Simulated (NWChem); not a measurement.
|  | SMILES | formula | geometry optimised at |
|---|---|---|---|
| A | N[Te]Cl | NH2TeCl | PBE0/def2-SVP |
| B | [ZrH2]([Cl])[Cl] | ZrH2Cl2 | PBE0/def2-SVP |
| C | [AlH2][I] | AlH2I | PBE0/def2-SVP |
| D | [I][AlH][I] | AlHI2 | PBE0/def2-SVP |

Q: Rank by vertical ionisation energy (ΔSCF), lowest first, as NWChem gives it at PBE/def2-SVP; def2 core potentials past Kr. Flexible species stand in one conformer each, which need not be the lowest.

A: A (8.24 eV), D (9.36 eV), C (9.59 eV), B (10.48 eV)
